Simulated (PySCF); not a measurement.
Excitations are Tamm–Dancoff values on a coarser integration grid. The basis has no diffuse functions, so Rydberg states are missing or too high.

Z-matrix (Å, degrees):
```
C
O 1 1.3412
C 1 1.3984 2 124.19
H 3 1.0898 1 120.38 2 0.00
C 3 1.3946 4 119.59 1 180.00
C 5 1.3903 3 120.86 4 180.00
H 6 1.0913 5 120.66 3 180.00
H 5 1.0927 6 120.11 7 0.00
C 6 1.3942 7 120.18 5 180.00
C 9 1.3907 6 120.87 7 -180.00
H 9 1.0909 10 118.70 1 180.00
C 2 1.4012 1 119.42 3 0.00
H 12 1.0968 2 106.43 1 180.00
H 12 1.1038 13 108.96 2 -120.59
H 12 1.1038 13 108.96 14 -118.83
C 10 1.5048 9 120.54 11 0.00
F 16 1.3357 10 112.03 9 119.66
F 16 1.3357 17 107.32 10 -123.36
F 16 1.3394 17 106.97 18 -114.51
```
Charge 0, spin multiplicity 1.

What dipole moment, S1–T1 gap (TDA) and S1 excitation (TDA) does M06-2X/def2-TZVP // PBE0-D3(BJ)/def2-SVP in PySCF give?


dipole moment: 3.78 D
S1–T1 gap (TDA): 1.03 eV
S1 excitation (TDA): 5.28 eV
